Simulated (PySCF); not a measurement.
# Spin-rotation constants: SMILES C/C=C/P=C/C(C)C, C$_{7}$H$_{13}$P

Cartesian coordinates in Å; atom numbers follow the order of the lines, from 1:
```xyz
21

C     4.384    0.162   -0.716
C     3.237   -0.099    0.197
C     1.957    0.009   -0.151
P     0.609   -0.323    1.005
C    -0.714   -0.028    0.019
C    -2.125   -0.159    0.492
C    -2.857   -1.225   -0.329
C    -2.845    1.187    0.377
H     5.004   -0.730   -0.805
H     4.040    0.453   -1.706
H     5.012    0.956   -0.311
H     3.496   -0.395    1.206
H     1.689    0.305   -1.159
H    -0.592    0.274   -1.016
H    -2.121   -0.466    1.543
H    -2.879   -0.946   -1.381
H    -2.353   -2.185   -0.236
H    -3.881   -1.334    0.020
H    -2.867    1.520   -0.659
H    -2.333    1.941    0.971
H    -3.869    1.100    0.733
```

Computed with PySCF 2.14.0, GIAO B3LYP/pcSseg-1 magnetisability, rotational g tensor and spin-rotation constants, non-relativistic, gas phase. Geometry: GFN2-xTB.

**Question.** Give the nuclear spin-rotation constants along the inertial axes (H = +C I·J) beside the isotropic shieldings.

**Answer.** Rotational constants 4.8508, 0.5881, 0.5837 GHz. A star marks the isotopologue with that one atom substituted, in its own axes.
| atom | isotope | Caa (kHz) | Cbb (kHz) | Ccc (kHz) | mean (kHz) | σ (ppm) |
| --- | --- | --- | --- | --- | --- | --- |
| P4 | 31P | 14.399 | 0.821 | 1.403 | 5.541 | 47.1 |
| H9 | 1H | -0.285 | -0.011 | -0.063 | -0.120 | 29.7 |
| H10 | 1H | -0.483 | -0.071 | 0.018 | -0.178 | 29.9 |
| H11 | 1H | -0.285 | -0.011 | -0.063 | -0.120 | 29.7 |
| H12 | 1H | -0.427 | -0.069 | 0.057 | -0.146 | 25.4 |
| H13 | 1H | -0.395 | -0.075 | 0.064 | -0.135 | 24.9 |
| H14 | 1H | -0.356 | -0.077 | 0.080 | -0.118 | 23.0 |
| H15 | 1H | -0.451 | -0.069 | 0.025 | -0.165 | 29.1 |
| H16 | 1H | -0.556 | -0.068 | 0.017 | -0.203 | 30.9 |
| H17 | 1H | -0.392 | -0.008 | -0.060 | -0.153 | 30.7 |
| H18 | 1H | 0.111 | -0.066 | -0.063 | -0.006 | 30.5 |
| H19 | 1H | -0.556 | -0.068 | 0.017 | -0.203 | 30.9 |
| H20 | 1H | -0.392 | -0.008 | -0.060 | -0.153 | 30.7 |
| H21 | 1H | 0.110 | -0.066 | -0.063 | -0.006 | 30.5 |
| C1 | 13C* | 0.765 | 0.099 | 0.089 | 0.318 | 156.3 |
| C2 | 13C* | 1.871 | 0.089 | 0.301 | 0.753 | 31.4 |
| C3 | 13C* | 1.740 | 0.118 | 0.295 | 0.718 | 29.7 |
| C5 | 13C* | 2.606 | 0.112 | 0.363 | 1.027 | -32.2 |
| C6 | 13C* | 0.897 | 0.107 | 0.112 | 0.372 | 139.6 |
| C7 | 13C* | 0.804 | 0.086 | 0.105 | 0.332 | 153.7 |

For the geometry as given, no vibrational averaging.

**Question.** How do the rotational constants and the g tensor change when H9, H10, H11, H12, H13, H14, H15, H16, H17, H18, H19, H20, H21 are replaced by deuterium?

**Answer.** Constants 3.7171, 0.4952, 0.4906 GHz; g -0.0391, 0.0004, -0.0062, against -0.0509, 0.0005, -0.0074 before.

Cost: the PySCF run behind this (21 atoms in its input) took 46 s of wall time on one thread of Arm Neoverse V1, with a peak memory of 1 GiB. The host was shared, so the time is rough.
